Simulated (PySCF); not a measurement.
**[Ni(CN)(CO)3]-: 4 charge schemes on one density**

Compound: [Ni(CN)(CO)3]-, C₄NNiO₃ (charge -1 and singlet state).
Cartesian coordinates in Å at the PBE0-D3(BJ)/def2-SVP level; atoms count from 1:
```
atom  x, y, z in Å
Ni1    0.0391   -0.0299   -0.1349
C2    -0.1501    0.2994    1.7631
N3    -0.2680    0.4988    2.9084
C4     1.7835   -0.1768   -0.4427
O5     2.9168   -0.2681   -0.6239
C6    -0.6981    1.3663   -0.9490
O7    -1.1896    2.2749   -1.4572
C8    -0.8535   -1.5326   -0.4528
O9    -1.4474   -2.5014   -0.6368
```

Density: PBE0/pcSseg-1 (pcSseg-2 on Ni) (PySCF); schemes: Mulliken, IAO, Hirshfeld and ESP-fitted. Isolated species at its PBE0-D3(BJ)/def2-SVP geometry, gas phase. The pcSseg-1 basis has no diffuse functions, a weakness for an anion.

Q: For which atoms does the sign change between the 4 schemes (beyond +0.03 e in one, beyond −0.03 e in another)?

A: Ni1 and C2.

Q: At which atom do the 4 schemes differ most?

A: At Ni1: from -1.364 (ESP-fitted) to +0.622 e (IAO), 1.986 e apart.

Q: Tabulate the Mulliken, IAO, Hirshfeld and ESP-fitted charges.

A: In e:

| atom | environment | Mulliken | IAO | Hirshfeld | ESP-fitted |
| --- | --- | --- | --- | --- | --- |
| Ni1 | nickel bonded to 4 C | -0.677 | +0.622 | +0.075 | -1.364 |
| C2 | carbon bonded to N and Ni | -0.039 | -0.341 | -0.202 | +0.468 |
| N3 | nitrogen bonded to C | -0.348 | -0.423 | -0.396 | -0.716 |
| C4 | carbon bonded to Ni and O | +0.284 | +0.021 | +0.017 | +0.546 |
| O5 | oxygen bonded to C | -0.264 | -0.307 | -0.177 | -0.343 |
| C6 | carbon bonded to Ni and O | +0.286 | +0.021 | +0.018 | +0.545 |
| O7 | oxygen bonded to C | -0.264 | -0.307 | -0.177 | -0.341 |
| C8 | carbon bonded to Ni and O | +0.287 | +0.021 | +0.018 | +0.547 |
| O9 | oxygen bonded to C | -0.264 | -0.306 | -0.176 | -0.342 |

Mean size of the charges over all atoms: ESP-fitted 0.579 e, Mulliken 0.301 e, IAO 0.263 e, Hirshfeld 0.140 e. Each set sums to the total charge, -1, to within 0.001 e. The ESP scheme fits charges at the nuclei, held to the total charge, to the electrostatic potential on points at 1.4 to 2.0 times the van der Waals radii.

Q: How many electrons does the ESP-fitted scheme count on C6?

A: Z − q = 6 − (+0.545) = 5.455.

Q: How closely do the schemes follow one another over all atoms?

A: Correlation coefficient and root-mean-square difference: Mulliken with ESP-fitted 0.96, 0.347 e; IAO with Hirshfeld 0.84, 0.203 e; Mulliken with Hirshfeld 0.33, 0.304 e; Hirshfeld with ESP-fitted 0.22, 0.627 e; Mulliken with IAO -0.13, 0.472 e; IAO with ESP-fitted -0.26, 0.783 e.

The PBE0/pcSseg-1 Ni:pcSseg-2 NMR shielding run behind this (9 atoms in its input) took 52 s (wall time) on one thread of Arm Neoverse V1, with a peak memory of 1.2 GiB. The host was shared with other jobs.
